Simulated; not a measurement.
The numbers below are computed, except where a source is named.
Kinetic energies: the exact non-interacting value of the Kohn-Sham orbitals and orbital-free approximations, as 100 (|E| - |E exact|)/|E exact|, negative where the magnitude is too small. Species: Sb [Kr] 4d10 5s2 5p3; Ho31+ [Kr]; In3+ [Kr] 4d10; K4+ [Ne] 3s2 3p3. Level of theory: non-relativistic Kohn-Sham, PBE, spin-polarised, spherical densities, point nucleus (a radial shooting solver on a logarithmic mesh with Libxc functionals). Every spin shell is full or empty, so the densities are truly spherical. Functionals are evaluated on that one density, not self-consistently.

functional            Sb    Ho31+     In3+      K4+
exact (hartree)  6313.03  11563.0  5737.96  593.953
Thomas-Fermi       -5.26    -5.13    -5.32    -7.04
von Weizsacker    -58.72   -60.30   -58.15   -41.69
TF + vW           +36.03   +34.57   +36.53   +51.26
TF + vW/9          -0.67    -0.72    -0.67    -0.56
TF + vW/5          +3.00    +2.81    +3.05    +4.62
LC94               +0.07    +0.01    +0.08    +0.14
revAPBEK           +0.30    +0.21    +0.31    +0.59
Perdew 92          -0.66    -0.72    -0.66    -0.55
Thakkar            -0.57    -0.68    -0.56    -0.12
Pearson            -0.91    -0.95    -0.92    -1.45
LKT               +19.04   +18.16   +19.36   +29.09
PG1               +14.96   +14.25   +15.22   +23.48
DePristo-Kress     -0.09    -0.17    -0.08    +0.06
Ernzerhof          -0.40    -0.45    -0.38    +0.02

Time and hardware: 4 timed runs behind this took 0.13 to 0.22 s of wall time each, on one thread (processor not recorded).
